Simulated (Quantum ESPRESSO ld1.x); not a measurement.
Ionisation ladder of mendelevium, from Md44+ to Md65+. Each ion is in the ground configuration listed by NIST, and IE = E(next ion) - E(this ion). All-electron calculation, Dirac Kohn-Sham, relativistic LDA (MacDonald-Vosko exchange, VWN5 correlation), spin-unpolarised, spherical densities, point nucleus; open shells fill j = l - 1/2 first. Program: ld1.x of Quantum ESPRESSO 7.5.

species   configuration  IE, Delta-SCF (eV)  -e(HOMO) (eV)   HOMO  <r> HOMO (bohr)  IE, NIST (eV)    kind  error (eV)
Md44+    [Kr] 4d10 4f11              2224.4         2185.0  4f7/2            0.281           2110  theory      +114.4
Md45+    [Kr] 4d10 4f10              2304.0         2264.0  4f7/2            0.278           2200  theory      +104.0
Md46+     [Kr] 4d10 4f9              2384.6         2344.1  4f7/2            0.276           2290  theory       +94.6
Md47+     [Kr] 4d10 4f8              2466.2         2425.2  4f7/2            0.274           2390  theory       +76.2
Md48+     [Kr] 4d10 4f7              2548.8         2507.4  4f7/2            0.271           2480  theory       +68.8
Md49+     [Kr] 4d10 4f6              2658.4         2615.9  4f5/2            0.265           2580  theory       +78.4
Md50+     [Kr] 4d10 4f5              2744.1         2701.0  4f5/2            0.263           2680  theory       +64.1
Md51+     [Kr] 4d10 4f4              2830.8         2787.2  4f5/2            0.261           2760  theory       +70.8
Md52+     [Kr] 4d10 4f3              2918.5         2874.4  4f5/2            0.259           2860  theory       +58.5
Md53+     [Kr] 4d10 4f2              3007.2         2962.7  4f5/2            0.257           2950  theory       +57.2
Md54+     [Kr] 4d10 4f1              3096.9         3051.9  4f5/2            0.255           3050  theory       +46.9
Md55+         [Kr] 4d10              3512.2         3471.4  4d5/2            0.281           3513  theory        -0.8
Md56+          [Kr] 4d9              3594.3         3553.2  4d5/2            0.280           3592  theory        +2.3
Md57+          [Kr] 4d8              3676.9         3635.5  4d5/2            0.278           3675  theory        +1.9
Md58+          [Kr] 4d7              3760.1         3718.4  4d5/2            0.277           3762  theory        -1.9
Md59+          [Kr] 4d6              3843.9         3801.9  4d5/2            0.276           3845  theory        -1.1
Md60+          [Kr] 4d5              3928.2         3885.9  4d5/2            0.274           3926  theory        +2.2
Md61+          [Kr] 4d4              4110.8         4067.2  4d3/2            0.265           4109  theory        +1.8
Md62+          [Kr] 4d3              4198.6         4154.6  4d3/2            0.264           4194  theory        +4.6
Md63+          [Kr] 4d2              4286.9         4242.6  4d3/2            0.263           4286  theory        +0.9
Md64+          [Kr] 4d1              4375.7         4331.2  4d3/2            0.261           4371  theory        +4.7
Md65+              [Kr]              4717.8         4675.4  4p3/2            0.274           4720  theory        -2.2

Reference values: NIST Atomic Spectra Database (exp. = measured, semi-emp. = semi-empirical, theory = theoretical value adopted there). The ionisation energy per charge of the ion left behind rises most, in proportion, at Md55+ ([Kr] 4d10), from 56.307 to 62.718 eV. Spin polarisation and multiplet splitting are left out, so open shells lie too high by an amount that depends on their filling.

Beside tabulated values, note that spin-unpolarised runs miss the spin-polarisation part of the exchange energy of open shells.

Timing: 23 timed runs behind this took 0.64 to 0.89 s of wall time each (median 0.76 s), on one thread of Intel Xeon at 2.6 GHz. The hosts were shared with other jobs, which can slow a run.
